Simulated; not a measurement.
Valence configurations of neutral thorium (all share [Rn]). All-electron calculation, Dirac Kohn-Sham, LDA (Slater exchange, Perdew-Wang correlation), spin-unpolarised, spherical densities, point nucleus; open shells fill j = l - 1/2 first. Program: a radial shooting solver on a logarithmic mesh with Libxc functionals. Energies are relative to 6d2 7s2; eigenvalues in eV.

valence,E (eV),e(5f5/2),e(6d3/2),e(7p1/2),e(7s1/2)
6d2 7s2,0.000,-,-3.386,-,-4.484
5f0.5 6d1.5 7s2,-0.051,-2.643,-3.017,-,-4.331
6d2 7s1 7p1,2.767,-,-4.133,-2.237,-5.059
5f1 6d1 7s2,0.354,-1.443,-2.669,-,-4.174
6d2.5 7s1.5,0.582,-,-3.055,-,-4.281
6d2 7p2,5.645,-,-4.815,-2.633,-
6d3 7s1,1.224,-,-2.751,-,-4.091
5f1 6d2 7s1,1.950,-0.631,-2.168,-,-3.847
6d1.5 7s2 7p0.5,0.899,-,-4.122,-2.138,-4.992

NIST lists [Rn] 6d2 7s2 as the ground configuration; this level of theory puts 5f0.5 6d1.5 7s2 lower, by 0.051 eV. The energies are those of spherical spin-averaged densities, not of single terms. No valid solution was reached for [Rn] 5f2 7s2.

Cost: 10 timed runs behind this (1 unconverged or failed) lasted 0.19 to 2.1 s of wall time each (median 0.21 s), on one thread of Arm Neoverse V2. The hosts were shared with other jobs, which can slow a run.
